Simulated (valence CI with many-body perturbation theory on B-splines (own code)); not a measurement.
Ds⁶⁰⁺: key properties

Calculated by valence CI with perturbative core correlation (CI+MBPT): four valence electrons over a frozen Dirac-Fock core [Kr] 4d10, radial functions for each j: 8 s, 8 p, 9 d, 9 f, 6 g, 3 h, 2 i, with the one-electron correlation potential Σ1 (screened to all orders), the two-electron term Σ2, the three-electron term Σ3, Breit, model QED; selected single and double excitations, second order for the rest, scaled by the run's own slope (own B-spline code, finite nucleus).

No measured spectrum was set against this ion. As an estimate, large intervals hold to a few tenths of a per cent, small ones and those within an open d or f shell to about a per cent. Only levels of the ground parity were solved; by the run's estimate the other parity begins above the list, which can be wrong where configurations are misplaced. The start configuration was taken from a lighter ion of the sequence.

Levels are named by their leading jj configuration (3d3/2^4 stands for four electrons in 3d with j = 3/2), which in mixed levels can hold well under half, so a name can repeat and another be missing.

Rates and lifetimes use the calculated energies. Strong lines usually hold to 10 to 20 %, long lifetimes can be off by a factor of two.

Question: What is the ground level?

Answer: (4f5/2^4) J=4, composition 41 % 4f4 3H + 33 % 4f4 5I + 11 % 4f4 1G, g = 0.794.

Question: Name the longest-lived excited levels whose lifetime is computed, and their main decay.

Answer: (4f5/2^4) J=2 at 57420 cm⁻¹ lives 23.6 s, mostly by E2 to (4f5/2^4) J=4; (4f5/2^3 4f7/2) J=8 at 347090 cm⁻¹ lives 1.78 s, mostly by M1 to (4f5/2^3 4f7/2) J=7; (4f5/2^3 4f7/2) J=7 at 342740 cm⁻¹ lives 306 ms, mostly by M1 to (4f5/2^3 4f7/2) J=6.

Question: How well does LS coupling describe the low levels?

Answer: Among the lowest 20 levels the leading LS term, summed over configurations, holds 39 % on average. For single configurations the figures are 39 % in LS and 97 % in jj coupling. Terms mix most in the J = 4 level at 488390 cm⁻¹, where the leading one holds 24 %.

Question: What is the ionisation energy?

Answer: 3810.4 eV.

Cost: the calculation behind this took 3.5 min of wall time on one thread of Intel Xeon at 2.3 GHz. The host was shared, so the time is rough.
